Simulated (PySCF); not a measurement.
# Steps of a relaxation of Ho(CN)3

Ho(CN)3 (singlet in the valence; each metal's 4f electrons, 10 of them, lie in its core potential, out of spins and levels). PySCF 2.14.0, RKS PBE0, Ho lcecp-1-SVP with ECP56, C def2-SVP, N def2-SVP; non-relativistic Hamiltonian with scalar-relativistic core potentials where named; density fitting; no spin-orbit coupling. Origin of the start: template. Columns: position (Å) and force (eV/Å). Energies are counted from the last step; some of the 6 steps are shown. Forces carry noise of the integration grid, about 0.01 to 0.03 eV/Å.

Run from Python with OMP_NUM_THREADS=2. Where DIIS fails, smearing, a level shift and second-order steps follow.
It took 28 s on 2 threads of Arm Neoverse V1, on a shared host, from the converged density of the start.

```xyz
7
step 0  E = 0.148 eV
Ho    0.0000    0.0000    0.0000     0.00    0.00    0.00
C     2.4272    0.0000    0.0000    -0.51    0.00    0.00
N     3.5972   -0.0001    0.0000    -0.46    0.00    0.00
C    -1.2136    2.1021    0.0000     0.25   -0.45    0.00
N    -1.7986    3.1153    0.0000     0.23   -0.40    0.00
C    -1.2137   -2.1020    0.0000     0.25    0.45    0.00
N    -1.7987   -3.1153    0.0000     0.23    0.40    0.00
```

```xyz
7
step 2  E = 0.010 eV
Ho    0.0000    0.0000    0.0000     0.01    0.00    0.00
C     2.3204    0.0000    0.0000     0.91    0.00    0.00
N     3.4931   -0.0001    0.0000    -0.75    0.00    0.00
C    -1.1602    2.0095    0.0000    -0.46    0.79    0.00
N    -1.7465    3.0252    0.0000     0.38   -0.65    0.00
C    -1.1602   -2.0095    0.0000    -0.46   -0.79    0.00
N    -1.7466   -3.0251    0.0000     0.38    0.65    0.00
```

```xyz
7
step 3  E = 0.001 eV
Ho    0.0000    0.0000    0.0000     0.01    0.00    0.00
C     2.3319    0.0000    0.0000    -0.23    0.00    0.00
N     3.4962   -0.0001    0.0000     0.25    0.00    0.00
C    -1.1659    2.0195    0.0000     0.11   -0.20    0.00
N    -1.7480    3.0278    0.0000    -0.12    0.21    0.00
C    -1.1660   -2.0194    0.0000     0.11    0.20    0.00
N    -1.7482   -3.0278    0.0000    -0.12   -0.21    0.00
```

Question: Where does the relaxation end?

Answer: It converges at step 5 in D3h:
```xyz
7
step 5  E = 0
Ho    0.0000    0.0000    0.0000
C     2.3332    0.0000    0.0000
N     3.4995   -0.0001    0.0000
C    -1.1665    2.0206    0.0000
N    -1.7497    3.0307    0.0000
C    -1.1666   -2.0206    0.0000
N    -1.7498   -3.0307    0.0000
```

Question: How did the contacts change?

Answer: 
| contact | start (Å) | end (Å) |
| --- | --- | --- |
| Ho1–C2 (CN) | 2.427 | 2.333 |
| Ho1–C4 (CN) | 2.427 | 2.333 |
| Ho1–C6 (CN) | 2.427 | 2.333 |


An lcecp potential fixes the number of 4f electrons, so in runs with it no electron can move into or out of that shell.
